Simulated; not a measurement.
Lr, 103 electrons, occupied as [Rn] 5f14 7s2 7d1 (not the ground configuration). Calculated with a radial shooting solver on a logarithmic mesh with Libxc functionals: Dirac Kohn-Sham, PBE, spin-unpolarised, spherical densities, point nucleus; open shells fill j = l - 1/2 first. Some entries of the table are withheld. Estimate them.

| orbital | occ. | eigenvalue (hartree) | <1/r> (bohr^-1) | <r^2> (bohr^2) |
|---|---|---|---|---|
| 1s1/2 | 2 | -5653.992 | 154.8 | 0.0001856 |
| 2s1/2 | 2 | -1104.604 | 40.21 | 0.002683 |
| 2p1/2 | 2 | -1067.877 | 39.97 | 0.001798 |
| 2p3/2 | 4 | -816.2793 | 26.01 | 0.002953 |
| 3s1/2 | 2 | -288.4993 | 14.34 | 0.01752 |
| 3p1/2 | 2 | -272.0097 | 14.19 | 0.01556 |
| 3p3/2 | 4 | -212.3307 | 10.47 | 0.02157 |
| 3d3/2 | 4 | -187.8407 | 10.38 | 0.01595 |
| 3d5/2 | 6 | -176.6900 | 9.734 | 0.01750 |
| 4s1/2 | 2 | -78.24271 | 6.131 | 0.07953 |
| 4p1/2 | 2 | -70.61503 | 6.000 | 0.07830 |
| 4p3/2 | 4 | -54.19967 | 4.732 | 0.1035 |
| 4d3/2 | 4 | -42.60512 | 4.561 | 0.1000 |
| 4d5/2 | 6 | -39.75411 | 4.333 | 0.1075 |
| 4f5/2 | 6 | -24.47724 | 4.103 | 0.09573 |
| 4f7/2 | 8 | -23.67148 | 4.017 | 0.09914 |
| 5s1/2 | 2 | -18.43937 | 2.793 | 0.3204 |
| 5p1/2 | 2 | -15.25283 | 2.673 | (1) |
| 5p3/2 | 4 | -10.89439 | 2.182 | (2) |
| 5d3/2 | 4 | (3) | 1.964 | 0.5361 |
| 5d5/2 | 6 | (4) | 1.870 | 0.5805 |
| 6s1/2 | 2 | -2.78410 | 1.159 | 1.539 |
| 6p1/2 | 2 | -1.81834 | 1.031 | 1.906 |
| 6p3/2 | 4 | -1.13807 | 0.8153 | 2.835 |
| 5f5/2 | 6 | -0.66619 | 1.367 | 1.158 |
| 5f7/2 | 8 | -0.56874 | 1.322 | 1.251 |
| 7s1/2 | 2 | -0.32292 | 0.3932 | 11.50 |
| 7d3/2 | 1 | -0.02650 | 0.1070 | 142.0 |
| 7d5/2 | 0 | -0.02530 | 0.1044 | 149.6 |

Answer. 
(1) 5p1/2 <r^2> (bohr^2): 0.3399
(2) 5p3/2 <r^2> (bohr^2): 0.4501
(3) 5d3/2 eigenvalue (hartree): -6.34525
(4) 5d5/2 eigenvalue (hartree): -5.70957

Time and hardware: the calculation behind this needed 0.28 s on one thread (processor not recorded).
